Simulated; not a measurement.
Results of a calculation; reference values are marked as such.
The einsteinium ion Es2+, 97 electrons, occupied as [Rn] 5f10 7s1 (not the ground configuration). Level of theory: scalar-relativistic Kohn-Sham, PBE, spin-unpolarised, spherical densities, finite nucleus; Fermi nuclear charge, rms radius 5.85 fm (estimated from 0.836 A^(1/3) + 0.57 fm) (a radial shooting solver on a logarithmic mesh with Libxc functionals).

Local quantities along the radius. ELF = 1/(1 + alpha^2) is the electron localisation function; alpha = (tau - tau_W)/tau_unif compares the Pauli kinetic energy density with that of the uniform gas; -r V(r) is the screened charge that the Kohn-Sham potential presents (atomic units). tau is taken from the large components.

| r (bohr) | ELF | alpha | -r V(r) |
|---|---|---|---|
| 0.0009436 | 1.000 | 0.01926 | 98.36 |
| 0.001299 | 0.999 | 0.02344 | 98.09 |
| 0.001775 | 0.999 | 0.02979 | 97.73 |
| 0.002425 | 0.998 | 0.04030 | 97.24 |
| 0.003313 | 0.997 | 0.05908 | 96.59 |
| 0.004563 | 0.991 | 0.09736 | 95.71 |
| 0.006234 | 0.969 | 0.1799 | 94.57 |
| 0.008516 | 0.875 | 0.3774 | 93.09 |
| 0.01163 | 0.595 | 0.8251 | 91.18 |
| 0.01602 | 0.345 | 1.377 | 88.67 |
| 0.02189 | 0.432 | 1.147 | 85.60 |
| 0.0299 | 0.688 | 0.6742 | 81.82 |
| 0.04085 | 0.728 | 0.6114 | 77.17 |
| 0.05626 | 0.450 | 1.105 | 71.43 |
| 0.07686 | 0.401 | 1.222 | 64.93 |
| 0.105 | 0.683 | 0.6805 | 57.64 |
| 0.1434 | 0.537 | 0.9280 | 49.63 |
| 0.1975 | 0.359 | 1.336 | 41.01 |
| 0.2699 | 0.702 | 0.6523 | 32.77 |
| 0.3687 | 0.515 | 0.9703 | 25.16 |
| 0.5037 | 0.354 | 1.352 | 18.59 |
| 0.6881 | 0.635 | 0.7574 | 13.06 |
| 0.9476 | 0.457 | 1.089 | 8.557 |
| 1.295 | 0.489 | 1.022 | 5.687 |
| 1.769 | 0.478 | 1.044 | 4.005 |
| 2.416 | 0.188 | 2.082 | 3.093 |
| 3.327 | 0.124 | 2.660 | 2.679 |
| 4.546 | 0.400 | 1.224 | 2.469 |
| 6.21 | 0.641 | 0.7486 | 2.306 |
| 8.484 | 0.369 | 1.308 | 2.099 |

On this mesh the ELF has minima near r = 0.016, 0.065, 0.17, 0.43, 1.1, 2.8 bohr, which separate the shells, and maxima near 0.035 (0.75), 0.12 (0.68), 0.27 (0.70), 0.69 (0.64), 1.5 (0.53), 6.2 (0.64).

Run time: the calculation behind this took 0.24 s of wall time on one thread of Arm Neoverse N1. The host was shared with other jobs, which can slow a run.
